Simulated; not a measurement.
Md+, configuration [Hg] 5f13 6p5 7s1 7p1 (not the ground configuration). All-electron calculation, scalar-relativistic Kohn-Sham, OLYP, spin-polarised, spherical densities, finite nucleus; open shells are filled with parallel spins first (spin-orbit coupling, left out, can overturn this in heavy ions); Fermi nuclear charge, rms radius 5.89 fm (estimated from 0.836 A^(1/3) + 0.57 fm). Program: a radial shooting solver on a logarithmic mesh with Libxc functionals.

Normalised radial functions P(r) = r R(r), r in bohr:

r           6p up    7s up
0.002146   0.0106   0.0447
0.002518   0.0135   0.0471
0.002955   0.0172   0.0491
0.003496   0.0221   0.0506
0.004102   0.0280   0.0510
0.004814   0.0353   0.0502
0.005694   0.0447   0.0477
0.006682   0.0556   0.0433
0.007842   0.0686   0.0367
0.009203   0.0838   0.0276
0.01089    0.1018   0.0151
0.01277    0.1206   0.0006
0.01499    0.1399  -0.0160
0.01773    0.1589  -0.0345
0.02081    0.1732  -0.0515
0.02442    0.1804  -0.0655
0.02889    0.1759  -0.0738
0.0339     0.1555  -0.0724
0.03978    0.1158  -0.0593
0.04669    0.0553  -0.0337
0.05523   -0.0271   0.0049
0.06481   -0.1140   0.0467
0.07606   -0.1926   0.0835
0.08997   -0.2418   0.1035
0.1056    -0.2339   0.0932
0.1239    -0.1586   0.0499
0.1466    -0.0135  -0.0225
0.172      0.1537  -0.0945
0.2018     0.2927  -0.1390
0.2369     0.3411  -0.1294
0.2802     0.2508  -0.0534
0.3288     0.0400   0.0585
0.3859    -0.2243   0.1609
0.4565    -0.4435   0.2008
0.5357    -0.4932   0.1434
0.6286    -0.3428   0.0058
0.7436    -0.0095  -0.1667
0.8726     0.3729  -0.2864
1.024      0.7053  -0.3098
1.202      0.9076  -0.2207
1.422      0.9499  -0.0295
1.668      0.8500   0.1967
1.958      0.6668   0.4098
2.316      0.4516   0.5709
2.718      0.2751   0.6425
3.189      0.1482   0.6327
3.772      0.0664   0.5412
4.427      0.0258   0.4017
5.195      0.0081   0.2543
6.097      0.0020   0.1383
7.212      0.0004   0.0621
8.463      0.0000   0.0243
9.932      0.0000   0.0076
11.75      0.0000   0.0017
13.79      0.0000   0.0003

6p up: eigenvalue -38.311 eV, 4 radial nodes at r = 0.0524, 0.149, 0.337, 0.747 bohr, <r> = 1.54 bohr, 90 % of the charge inside 2.23 bohr. 7s up: eigenvalue -12.396 eV, 6 radial nodes at r = 0.0129, 0.0542, 0.140, 0.303, 0.632, 1.45 bohr, <r> = 3.23 bohr, 90 % of the charge inside 4.63 bohr.

Time and hardware: the run behind this took 0.37 s on one thread (processor not recorded).
